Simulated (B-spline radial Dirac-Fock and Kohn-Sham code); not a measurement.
**Compton profile of Rf**

System: neutral rutherfordium, configuration [Rn] 5f14 6d3 7s1 (an excited configuration).

Model: the impulse approximation on configuration-average Dirac-Fock orbitals. Program: a radial finite-basis atomic code. pz is in atomic units of momentum; subshell profiles are per electron, for a selection of subshells; open shells are spread over both j values by their weights.

| pz | J total | J 3p3/2 | J 5p3/2 | J 5f5/2 | J 7s1/2 |
| --- | --- | --- | --- | --- | --- |
| 0.3 | 11.30 | 0.0325 | 0.137 | 0.122 | 0.648 |
| 0.4 | 10.83 | 0.0325 | 0.137 | 0.122 | 0.348 |
| 0.5 | 10.41 | 0.0325 | 0.137 | 0.122 | 0.171 |
| 0.6 | 10.02 | 0.0325 | 0.137 | 0.122 | 0.0883 |
| 0.8 | 9.262 | 0.0325 | 0.136 | 0.122 | 0.0532 |
| 1 | 8.521 | 0.0325 | 0.135 | 0.122 | 0.0516 |
| 1.2 | 7.836 | 0.0325 | 0.132 | 0.121 | 0.0421 |
| 1.4 | 7.246 | 0.0325 | 0.129 | 0.120 | 0.0288 |
| 1.6 | 6.761 | 0.0325 | 0.125 | 0.118 | 0.0174 |
| 1.8 | 6.371 | 0.0325 | 0.119 | 0.115 | 0.00999 |
| 2 | 6.051 | 0.0325 | 0.112 | 0.112 | 0.00591 |
| 2.5 | 5.406 | 0.0324 | 0.0915 | 0.0990 | 0.00333 |
| 3 | 4.810 | 0.0323 | 0.0688 | 0.0833 | 0.00322 |
| 4 | 3.640 | 0.0321 | 0.0320 | 0.0516 | 0.00170 |
| 5 | 2.753 | 0.0316 | 0.0151 | 0.0278 | 0.000586 |
| 7 | 1.879 | 0.0295 | 0.0113 | 0.00636 | 0.000373 |
| 10 | 1.260 | 0.0240 | 0.00537 | 0.00188 | 0.000110 |
| 15 | 0.6557 | 0.0123 | 0.00128 | 0.00144 | 4.75e-05 |
| 20 | 0.3805 | 0.00469 | 0.000972 | 0.000606 | 1.71e-05 |
| 30 | 0.1574 | 0.00146 | 0.000133 | 7.45e-05 | 4.73e-06 |
| 40 | 0.07780 | 0.00135 | 9.04e-05 | 1.01e-05 | 2.81e-06 |
| 60 | 0.02627 | 0.000550 | 4.42e-05 | < 1e-6 | < 1e-6 |
| 100 | 0.006678 | 5.44e-05 | 4.40e-06 | < 1e-6 | < 1e-6 |

Q: What is the peak value J(0), and which subshell contributes most to it?

A: J(0) = 12.32. The 7s1/2 subshell gives the largest part, 13 %.

Mean momentum ⟨p⟩ by subshell (a.u.): 1s1/2 145, 2s1/2 51.2, 2p1/2 65.6, 2p3/2 47.8, 3s1/2 24.6, 3p1/2 29.2, 3p3/2 23.9, 3d3/2 28.7, 3d5/2 27.3, 4s1/2 13.2, 4p1/2 14.9, 4p3/2 12.8, 4d3/2 14.5, 4d5/2 13.9, 4f5/2 15.5, 4f7/2 15.2, 5s1/2 6.94, 5p1/2 7.51, 5p3/2 6.47, 5d3/2 6.70, 5d5/2 6.41, 5f5/2 5.59, 5f7/2 5.42, 6s1/2 2.95, 6p1/2 3.00, 6p3/2 2.34, 6d3/2 1.46, 6d5/2 1.33, 7s1/2 0.715.

Values without a named source are computed, but for edge energies of neutral atoms, which are taken from tables.
